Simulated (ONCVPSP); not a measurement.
## LDA (Perdew-Zunger) ONCV dataset for bismuth, scalar-relativistic all-electron reference.

```json
{
 "Element": "bismuth (Bi)",
 "Generator": "ONCVPSP 4.0.1",
 "Type": "optimised norm-conserving Vanderbilt (ONCV)",
 "Functional": "LDA (Perdew-Zunger)",
 "Relativity": "scalar-relativistic",
 "Frozen core": "[Xe] 4f14",
 "Valence charge": "15",
 "Reference configuration": "5d10 6s2 6p3",
 "Partial waves": "6s: rc 1.60 bohr, ncon 3, nbas 7, qcut 4.1 1/bohr, 2 projectors, debl 0.7 Ha; 6p: rc 2.60 bohr, ncon 5, nbas 9, qcut 3 1/bohr, 2 projectors, debl 3.6 Ha; 5d: rc 1.85 bohr, ncon 5, nbas 10, qcut 8.6 1/bohr, 3 projectors, debl 3.3 Ha",
 "Local potential": "polynomial inside 1.45 bohr (lpopt 5, dvloc0 0 Ha)",
 "Core correction": "Teter function fitted to the true core (icmod 2), fcfact 0.5"
}
```

All-electron outer shells of the reference configuration (LDA (Perdew-Zunger), scalar-relativistic, ld1.x):

```tsv
shell	level (eV)	outermost node (bohr)	outermost maximum (bohr)
4f	-152.95	–	0.34
5p	-95.96	0.48	0.86
5d	-27.18	0.51	1.03
6s	-14.76	0.98	1.86
6p	-4.77	1.14	2.44
```

Is a potential produced?

No. ONCVPSP 4.0.1 stopped with "ERROR pspot: first pseudo wave function has node, program will stop": the optimised pseudo-wave of the first projector has a node, so the radial equation cannot be inverted for a potential. It happened in the s channel.

The ONCVPSP run behind this lasted 0.23 s of wall time on one thread (processor not recorded).
